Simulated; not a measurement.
Consider the redistribution: `C=C[O][AlH][SnH3]` + `BNCC` → `[CH3][AlH][SnH3]` + `BNCOC=C`.

Calculated with an electronic-structure code (gas phase, PBE0-D4/def2-TZVP geometries, no zero-point term in ΔE). CCSD(T)/CBS adds triple-zeta CCSD(T) − MP2 to the extrapolated MP2 energy (def2 sets, frozen cores). Functionals use def2-TZVPP. Elements past krypton have def2 core potentials. For Sn outer-core shells are correlated without core-valence functions, which leaves a few kJ/mol of doubt a bond. Each species was taken in one conformer, which may not be the lowest.

| level | ΔE (kcal/mol) |
| --- | --- |
| PBE0-D4 | 35.6 |
| ωB97M-V | 36.5 |

What does CCSD(T)/CBS give? (An estimate is asked.)

Computed: +38.0 kcal/mol. The listed levels differ from it by -2.4, -1.5 kcal/mol.

Largest T1 diagnostic among the species: 0.014.

From PBE to PBE0 (25 % exact exchange), in def2-TZVPP and without D4, ΔE moves by +0.8 kcal/mol. In def2-TZVPP, CCSD(T) changes the Hartree–Fock value by −1.8 kcal/mol (the triples alone add −0.5 kcal/mol) and MP2 changes it by −0.9 kcal/mol.

CCSD(T)/CBS has its own doubt, a few kJ/mol and more with outer-core shells, so smaller differences from it don't rank the levels.

Wall times of runs on species here: PBE0-D4/def2-TZVP vibrational analysis (2 runs), 2.6 to 2.9 min each. They ran on 2 threads of Arm Neoverse V2 (where recorded). Some shared hosts; development build.
